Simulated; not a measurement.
Geometry (Å), basis def2-TZVPPD:
```xyz
5

C     -0.60931    -0.07150    -0.00817
C      0.60862    -0.07740     0.00545
H     -1.68779    -0.07518    -0.02039
H      1.68701    -0.09153     0.01735
H      0.00492     1.06014     0.01931
```

Output of a run of the program:

```
Functional definition: HF
integrals: 0.04 GiB planned
204 factors; integrals over basis functions are off by at most 1.1e0 eV
301 factors; integrals over basis functions are off by at most 6.7e-1 eV
mean field: 0.18 GiB planned
mean field evaluation 1: about -2101.0025 eV, gradient 1.8e1 eV
mean field evaluation 2: about -2102.4854 eV, gradient 6.9e0 eV
mean field evaluation 4: about -2102.7668 eV, gradient 5.0e-1 eV
mean field evaluation 8: about -2102.7733 eV, gradient 1.8e-6 eV
mean field evaluation 16: about -2101.6965 eV, gradient 2.4e-3 eV
mean field evaluation 32: about -2102.7459 eV, gradient 1.7e0 eV
mean field -2102.77330568 eV, -77.2754936729 hartree, gradient 1.5e-6 eV, S^2 0.777169; 12 other end points of the search recorded, 0 dependent functions left out
2 core orbitals not correlated
reference -2102.77330568 eV, -77.2754936729 hartree; 6, 5 occupied and 117, 118 virtual orbitals, 301 factors
second order -8.72100967 eV of doubles, -0.00000000 eV of singles
Total energy: -2111.49431535 eV, -77.5959848670 hartree
```

Q: Write an input that produces this run.

A: One answer among several that fit: 
Input:
```yaml
crystal:
  periodic: [false, false, false]
  atoms:
    - {symbol: C, position_ang: [-0.60931432, -0.07150314, -0.00816678]}
    - {symbol: C, position_ang: [0.60862331, -0.07740318, 0.00545438]}
    - {symbol: H, position_ang: [-1.68778849, -0.07517656, -0.02038983]}
    - {symbol: H, position_ang: [1.68701490, -0.09152508, 0.01735328]}
    - {symbol: H, position_ang: [0.00491965, 1.06013952, 0.01931092]}
basis:
  gaussian:
    orbitals: def2-TZVPPD.json
    fitting: {mean_field: def2-universal-jkfit, correlation: def2-TZVPPD-RIFIT.json}
magnetization: {spin_polarized: true, initial_magnetization: 1}
correlation: {method: mp2, electrons: outside_noble_gas}
```
A basis named .json is the Basis Set Exchange file of that set.
